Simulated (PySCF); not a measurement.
Isomers of C6H10F2O, one GFN2-xTB conformer each. Single-point energies are computed at PBE0/pcSseg-1 (PySCF, gas phase, no added dispersion term), electronic only.

**Question.** Rank them by PBE0/pcSseg-1 energy, lowest first (kJ/mol).
A. `[CH3:1][C@H:2]([F:3])[C:4]([CH3:5])([CH3:6])[C:7](=[O:8])[F:9]` with C1–C2–C4–C5 56°, C2–C4–C7–O8 -10°
B. `[F:1][CH:2]([F:3])[C@@H:4]1[CH2:5][CH2:6][CH2:7][CH2:8][O:9]1` with F1–C2–C4–C5 -74°, C2–C4–C5–C6 -177°, C4–C5–C6–C7 55°, C5–C6–C7–C8 -55°, C6–C7–C8–O9 57°

**Answer.** A (0.0), B (54.7).

As drawn, the lower has a C=O bond and a quaternary carbon, which the higher lacks; the higher has two fluorines on one carbon, which the lower lacks. GFN2-xTB itself gives, in the same order: 10.7, 0.0. GFN2-xTB puts FC(F)[C@@H]1CCCCO1 lowest instead.

**Question.** Which frontier levels, dipoles and rotational constants go with these structures?

**Answer.** 
```tsv
SMILES	HOMO (eV, PBE0/pcSseg-1)	LUMO (eV)	dipole (D)	A, B, C (MHz)
C[C@H](F)C(C)(C)C(=O)F	-8.95	-0.56	1.50	2302, 1295, 1094
FC(F)[C@@H]1CCCCO1	-7.62	1.41	2.71	3153, 1048, 949.5
```

Time and hardware: of two timed runs behind this (PBE0/pcSseg-1 NMR shielding; inputs of 19 atoms), the shorter took 27 s of wall time and the longer 37 s, on one thread (processor not recorded).
